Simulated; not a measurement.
Caution: the restricted solution is unstable towards spin-unrestricted or complex orbitals, so a lower solution exists and this singlet may not be the ground state.  The multiplicity was assumed; other spin states weren't computed. The geometry has D4h symmetry (within 0.05 Å) and had no frequency check at the DFT level, so a distortion to lower symmetry isn't ruled out.

Cartesian coordinates (Å):
```xyz
57

Ni     0.0000     0.0000    -0.0008
N      1.9225    -0.0004    -0.0001
N      2.3888     2.3878    -0.0002
C      2.7483     1.1162     0.0003
C      2.7478    -1.1173     0.0005
C      4.1474     0.7047     0.0014
C      4.1471    -0.7064     0.0016
C      5.3451     1.4345     0.0025
C      5.3445    -1.4367     0.0028
C      6.5442     0.7065     0.0037
C      6.5438    -0.7093     0.0038
H      5.3296     2.5339     0.0024
H      5.3285    -2.5362     0.0028
H      7.5052     1.2428     0.0046
H      7.5047    -1.2460     0.0048
N      0.0004     1.9225    -0.0004
N     -2.3878     2.3888     0.0000
C     -1.1162     2.7483    -0.0002
C      1.1173     2.7478    -0.0006
C     -0.7047     4.1475    -0.0003
C      0.7064     4.1471    -0.0007
C     -1.4345     5.3452    -0.0002
C      1.4368     5.3445    -0.0009
C     -0.7065     6.5442    -0.0005
C      0.7093     6.5438    -0.0009
H     -2.5339     5.3297     0.0000
H      2.5362     5.3284    -0.0011
H     -1.2428     7.5053    -0.0004
H      1.2461     7.5047    -0.0010
N     -1.9225     0.0004    -0.0012
N     -2.3888    -2.3878    -0.0026
C     -2.7483    -1.1162    -0.0022
C     -2.7479     1.1174    -0.0005
C     -4.1474    -0.7046    -0.0019
C     -4.1472     0.7064    -0.0006
C     -5.3451    -1.4345    -0.0024
C     -5.3446     1.4367     0.0003
C     -6.5441    -0.7066    -0.0016
C     -6.5439     0.7092    -0.0002
H     -5.3295    -2.5340    -0.0036
H     -5.3286     2.5361     0.0014
H     -7.5052    -1.2429    -0.0021
H     -7.5047     1.2459     0.0005
N     -0.0004    -1.9225    -0.0012
N      2.3878    -2.3888     0.0004
C      1.1162    -2.7483    -0.0005
C     -1.1173    -2.7478    -0.0020
C      0.7047    -4.1474    -0.0005
C     -0.7064    -4.1471    -0.0015
C      1.4345    -5.3451     0.0006
C     -1.4367    -5.3445    -0.0015
C      0.7065    -6.5441     0.0005
C     -0.7093    -6.5438    -0.0005
H      2.5339    -5.3296     0.0014
H     -2.5362    -5.3285    -0.0022
H      1.2428    -7.5052     0.0014
H     -1.2460    -7.5047    -0.0004
```
Charge 0, spin multiplicity 1.

Q: What is the computed fall of the energy when the singlet is solved spin-unrestricted, <S²> of the broken-symmetry singlet, HOMO, LUMO and HOMO–LUMO gap (PBE0-D3(BJ)/def2-SVP // PBE-D3(BJ)/def2-SVP)?

A: 
```json
{
  "fall_of_the_energy_when_the_singlet_is_solved_spin_unrestricted": "19 meV",
  "<S²> of the broken-symmetry singlet": "0.199",
  "HOMO": "-5.38 eV",
  "LUMO": "-2.97 eV",
  "HOMO–LUMO gap": "2.41 eV"
}
```
